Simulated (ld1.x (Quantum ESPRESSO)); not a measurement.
Cl: PAW pseudisation with PBE, non-relativistic reference atom.

| Property | Result |
| --- | --- |
| Element | chlorine |
| Generator | ld1.x (Quantum ESPRESSO) 7.5 |
| Type | PAW |
| Functional | PBE |
| Relativity | non-relativistic |
| Frozen core | [Ne] |
| Valence charge | 7 |
| Reference configuration | 3s2 3p4 (charge +1) |
| Partial waves | 3s (bound): rcut 1.30, rcutus 1.35 bohr; 3s channel at 2.75 Ry: rcut 1.30, rcutus 1.35 bohr; 3p (bound): rcut 1.35, rcutus 1.55 bohr; 3p channel at -0.45 Ry: rcut 1.35, rcutus 1.55 bohr; 3d channel at -0.15 Ry: rcut 1.20, rcutus 1.55 bohr |
| Local potential | all-electron potential smoothed inside 1.45 bohr (lloc = -1) |
| Core correction | Bessel-smoothed model core, default radius (core density twice the valence density) |
| Augmentation charge | BG, radius 1.30 bohr |

All-electron outer shells of the reference configuration (PBE, non-relativistic, ld1.x):

```csv
shell,level (eV),outermost node (bohr),outermost maximum (bohr)
3s,-31.92,0.56,1.27
3p,-19.44,0.53,1.39
```

(1) Is a potential produced?

Results:

(1) No. ld1.x (Quantum ESPRESSO) 7.5 stopped with "new_paw_hamiltonian: negative rho": the spherical valence density built from the smooth waves and the augmentation charge turned negative at some radius.

Timing: the calculation behind this lasted 0.75 s of wall time on one thread (processor not recorded).
